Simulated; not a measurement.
System: CHO (charge 0, doublet). 
Geometry from a B3LYP-D3(BJ)/def2-TZVP optimisation:
SMILES: [CH][O]
```xyz
3

C     -0.0532    -0.0464    -0.5816
O     -0.0624     0.0024     0.5892
H      0.8184     0.2590    -1.2239
```
Charge 0, spin multiplicity 2.

Basis-set convergence of Hartree-Fock and CCSD(T) correlation energies (hartree) with the program. Cores are frozen in the correlated levels unless marked. UHF or UKS for open shells. Spin-orbit coupling is left out. No relativistic terms.

| basis | functions | E(HF) | E(corr, CCSD(T)) |
|---|---|---|---|
| def2-SVPD | 51 | -113.16717 | -0.32836 |
| def2-TZVPPD | 94 | -113.29885 | -0.39121 |
| def2-QZVPPD | 162 | -113.30364 | -0.41518 |

Extrapolating the two largest sets (X = 3 and 4) as X^-3: E(corr) = (64·(-0.41518) - 27·(-0.39121))/37 = -0.4327 Eh, an estimate of the basis-set limit. The largest set recovers 96.0 % of it, the smallest 75.9 %.
